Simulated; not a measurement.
All-electron atom: Po in [Hg] 6p4.

All-electron calculation, Dirac Kohn-Sham, PBE, spin-unpolarised, spherical densities, finite nucleus; open shells are shared between the two j in proportion to 2j + 1; Fermi nuclear charge, rms radius 5.5628 fm. Program: a radial shooting solver on a logarithmic mesh with Libxc functionals.

Energy parts (hartree):
total: -22240.3734
kinetic: 26096.2081
electron-nucleus: -56456.0277
Hartree: 8526.4414
exchange-correlation: -406.9952

Orbitals (lengths in bohr, moments of r in powers of bohr):
| orbital | occ. | eigenvalue (hartree) | <r^2> |
|---|---|---|---|
| 1s1/2 | 2 | -3418.966 | 0.0003357 |
| 2s1/2 | 2 | -616.5380 | 0.005020 |
| 2p1/2 | 2 | -592.9412 | 0.003517 |
| 2p3/2 | 4 | -502.6813 | 0.004695 |
| 3s1/2 | 2 | -149.6105 | 0.03249 |
| 3p1/2 | 2 | -138.8636 | 0.02944 |
| 3p3/2 | 4 | -118.5852 | 0.03573 |
| 3d3/2 | 4 | -100.9200 | 0.02715 |
| 3d5/2 | 6 | -96.63726 | 0.02885 |
| 4s1/2 | 2 | -34.78561 | 0.1547 |
| 4p1/2 | 2 | -30.07731 | 0.1563 |
| 4p3/2 | 4 | -25.04673 | 0.1866 |
| 4d3/2 | 4 | -17.37442 | 0.1921 |
| 4d5/2 | 6 | -16.43558 | 0.2024 |
| 4f5/2 | 6 | -6.45831 | 0.2162 |
| 5s1/2 | 2 | -6.28630 | 0.7354 |
| 4f7/2 | 8 | -6.23864 | 0.2222 |
| 5p1/2 | 2 | -4.62735 | 0.8320 |
| 5p3/2 | 4 | -3.63079 | 1.010 |
| 5d3/2 | 4 | -1.28983 | 1.532 |
| 5d5/2 | 6 | -1.16343 | 1.643 |
| 6s1/2 | 2 | -0.61678 | 4.798 |
| 6p1/2 | 1.33333 | -0.27220 | 7.444 |
| 6p3/2 | 2.66667 | -0.18331 | 10.10 |

The highest occupied level is 6p3/2 at -4.988 eV. For comparison, the ionisation energy in NIST's Atomic Spectra Database is 8.418 eV (measured). In exact Kohn-Sham theory the highest level is minus the ionisation energy, but local and semilocal functionals leave it too shallow, through self-interaction and a potential that decays too fast; potentials with the right tail come closer.

Beside tabulated values, note that spin-unpolarised runs miss the spin-polarisation part of the exchange energy of open shells.

Timing: the run behind this took 0.24 s (wall time) on one thread (processor not recorded).
